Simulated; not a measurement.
ZrCp2(OH)2 (C10H12O2Zr). Total charge 0; singlet. Geometry r2SCAN-D4/def2-SVP.

```csv
atom,x (Å),y (Å),z (Å)
Zr1,0.5170,-0.0352,0.0493
C2,-1.5470,-1.5302,-0.0972
C3,-0.5582,-2.2962,0.5659
C4,0.4873,-2.5625,-0.3600
C5,0.1366,-1.9689,-1.5984
C6,-1.1119,-1.3143,-1.4375
H7,-2.4806,-1.1721,0.3381
H8,-0.5695,-2.5972,1.6133
H9,1.4070,-3.1043,-0.1383
H10,0.7298,-1.9846,-2.5133
H11,-1.6506,-0.7637,-2.2103
C12,0.7478,2.4816,0.4612
C13,0.1095,1.9611,1.6144
C14,-1.1662,1.4717,1.2315
C15,-1.3261,1.7184,-0.1632
C16,-0.1435,2.3362,-0.6369
H17,1.7555,2.8943,0.4086
H18,0.5289,1.9168,2.6202
H19,-1.9002,1.0098,1.8937
H20,-2.2076,1.4777,-0.7585
H21,0.0694,2.6178,-1.6681
O22,1.5968,-0.6311,1.6202
H23,2.1406,-0.0193,2.1296
O24,1.9444,0.3896,-1.2812
H25,2.4909,-0.2955,-1.6832
```

In the def2 sets Zr takes a core potential, while STO-3G treats all electrons; there is no spin–orbit coupling.

Q: Estimate the orbital energies around the gap (eV) with HF/STO-3G, LDA (SPW92)/def2-TZVP, r2SCAN-D4/def2-TZVP, PBE0-D4/def2-TZVP, BHLYP-D4/def2-TZVP.

A: 
```csv
orbital,HF/STO-3G,LDA (SPW92)/def2-TZVP,r2SCAN-D4/def2-TZVP,PBE0-D4/def2-TZVP,BHLYP-D4/def2-TZVP
HOMO−9,-12.94,-9.25,-9.49,-10.68,-12.15
HOMO−8,-12.76,-9.25,-9.48,-10.66,-12.00
HOMO−7,-9.79,-7.69,-7.77,-9.01,-10.55
HOMO−6,-9.59,-7.68,-7.74,-8.98,-10.50
HOMO−5,-9.44,-7.56,-7.62,-8.85,-10.38
HOMO−4,-8.71,-6.97,-7.02,-8.19,-9.66
HOMO−3,-8.09,-6.67,-6.64,-7.56,-8.46
HOMO−2,-7.17,-6.10,-6.10,-7.00,-7.90
HOMO−1,-6.96,-5.97,-5.96,-6.86,-7.75
HOMO,-6.59,-5.78,-5.76,-6.59,-7.42
LUMO,7.09,-1.52,-1.09,-0.37,0.63
LUMO+1,7.89,-1.17,-0.72,-0.05,0.81
LUMO+2,7.96,-0.94,-0.48,0.20,0.88
LUMO+3,8.38,-0.59,-0.08,0.30,1.03
LUMO+4,9.48,-0.41,0.26,0.55,1.03
LUMO+5,10.14,-0.22,0.42,0.71,1.37
```

Cost: 5 timed runs behind this (inputs of 25 atoms) took 1.6 to 34 s of wall time each (median 28 s), on 4 threads of Arm Neoverse V1. For example: r2SCAN-D4/def2-TZVP single point, 28 s; PBE0-D4/def2-TZVP single point, 31 s; BHLYP-D4/def2-TZVP single point, 34 s. Launch command: `dft run in.yaml --threads 4 --pin off --events-out ev --progress --plain --max-ram 6963MiB`. This isn't a like-for-like benchmark. The hosts were shared, and the program was a development build.
